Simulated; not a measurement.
Cf III, configuration [Rn] 5f10. Method: Dirac Kohn-Sham, AM05, spin-unpolarised, spherical densities, finite nucleus; open shells are shared between the two j in proportion to 2j + 1; Fermi nuclear charge, rms radius 5.84 fm (estimated from 0.836 A^(1/3) + 0.57 fm); computed with a radial shooting solver on a logarithmic mesh with Libxc functionals.

X-ray form factor f0, the Fourier transform of the density (f0(0) = 96):

sin(theta)/lambda (1/angstrom)  f0 (electrons)
0.05                                    95.021
0.1                                     92.280
0.15                                    88.272
0.2                                     83.586
0.25                                    78.730
0.3                                     74.045
0.4                                     65.776
0.5                                     59.046
0.6                                     53.512
0.8                                     44.852
1                                       38.354
1.25                                    32.109
1.5                                     27.087
2                                       19.677

The run behind this took 0.21 s (wall time) on one thread (processor not recorded).
